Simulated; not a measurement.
## Worked example: the barrier

An elementary step of CH₅AlCl₂O, closed shell (AlHCl₂ ([Cl][AlH][Cl]) + CH₄O ([CH3][OH]) → CH₃AlCl₂O ([CH3][O][Al]([Cl])[Cl]) + H₂; bonds formed: H2–H5; dative contacts that become bonds: Al1–O6; bonds broken: Al1–H2, H5–O6). “Start” is the structure reached by relaxing down from the saddle towards the reactants; PBE0-D4/def2-TZVP structures. The saddle:

Al1  (-1.371, 0.382, -0.188)
H2  (-1.572, -1.105, 0.716)
Cl3  (-1.368, 0.018, -2.249)
Cl4  (-2.516, 1.943, 0.583)
H5  (-0.564, -0.846, 0.817)
O6  (0.233, 0.085, 0.577)
C7  (1.534, -0.092, 0.036)
H8  (1.954, 0.887, -0.201)
H9  (2.165, -0.575, 0.783)
H10  (1.506, -0.697, -0.873)
(Å)

Program: an electronic-structure code. Basis: def2-TZVPP and def2-QZVPP. Cores are frozen in the correlated methods.

Energies in eV:

| quantity | saddle | start |
| --- | --- | --- |
| Hartree–Fock, triple zeta (X = 3) | -34742.49861 | -34743.95004 |
| Hartree–Fock, quadruple zeta (X = 4) | -34743.55310 | -34744.99708 |
| MP2 correlation, X = 3 | -24.51987 | -24.01031 |
| MP2 correlation, X = 4 | -26.64310 | -26.14014 |
| CCSD(T) correlation, X = 3 | -26.95829 | -26.51814 |

Question: Work out the barrier at the basis limit: extrapolate Hartree–Fock as E(X) = E∞ + A exp(−7.88 √X) and the MP2 correlation as E(X) = E∞ + B X^−2.97 (the exponents that Neese and Valeev fitted for def2-TZVPP and QZVPP), then add CCSD(T) − MP2 in triple zeta.

Answer: Each step is linear, so take the differences first (saddle − start): Hartree–Fock 1.45143 (X = 3) and 1.44398 (X = 4); MP2 correlation -0.50956 and -0.50296; CCSD(T) correlation -0.44015.
Two points give E∞ = E(4) + w [E(4) − E(3)], with w = 1/(exp(7.88 (2 − √3)) − 1) = 0.1377 for Hartree–Fock and w = 1/((4/3)^2.97 − 1) = 0.7407 for the correlation.
Hartree–Fock: 1.44398 + 0.1377 × (-0.00745) = 1.4430 eV.
MP2 correlation: -0.50296 + 0.7407 × 0.00660 = -0.4981 eV.
CCSD(T) − MP2: -0.44015 − (-0.50956) = 0.0694 eV.
Sum: 1.4430 + (-0.4981) + 0.0694 = 1.0143 eV, or 23.39 kcal/mol. Plain CCSD(T) in triple zeta gives 1.0113 eV, so the larger basis shifts the result by 0.0030 eV.

No T1 diagnostic of these runs exceeds 0.011.

The step is the kind of ligand exchange by which a precursor binds to a hydroxyl group, or is hydrolysed, in atomic layer deposition of oxides.

Labels in which every atom is bracketed show which atoms are joined, not bond orders.

For scale, one of the runs: CCSD(T)/def2-TZVPP, 258 basis functions, launched by `dft run in.yaml --threads 8 --pin off --events-out ev --progress --plain --max-ram 19148MiB`. Hardware: 8 CPU threads of an Arm Neoverse V1, shared host. Wall time 110 s; peak host memory 5.6 GiB.
